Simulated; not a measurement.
Kinetic energies: the exact non-interacting value of the Kohn-Sham orbitals and orbital-free approximations, in hartree. Species: Ra [Rn] 7s2; No [Rn] 5f14 7s2; H 1s1; Po4+ [Hg]. All-electron calculation, non-relativistic Kohn-Sham, exchange-only LDA, spin-polarised, spherical densities, point nucleus. Program: a radial shooting solver on a logarithmic mesh with Libxc functionals. Every spin shell is full or empty, so the densities are truly spherical. Functionals are evaluated on that one density, not self-consistently.

functional         Ra       No         H     Po4+
exact         23079.5  32772.3  0.457079  20659.5
Thomas-Fermi    22050    31377   0.41512    19722
TF + vW         29957    42058   0.87220    26914
TF + vW/9       22928    32564   0.46591    20522
TF + vW/5       23631    33513   0.50654    21161
LC94            23088    32785   0.46394    20666
APBEK           23093    32789   0.46339    20670
LKT             26621    37530   0.73794    23887
PG1             25838    36472   0.70386    23174
Ernzerhof       22974    32624   0.48257    20564

Cost: 4 timed runs behind this took 0.04 to 0.24 s of wall time each, on one thread (processor not recorded).
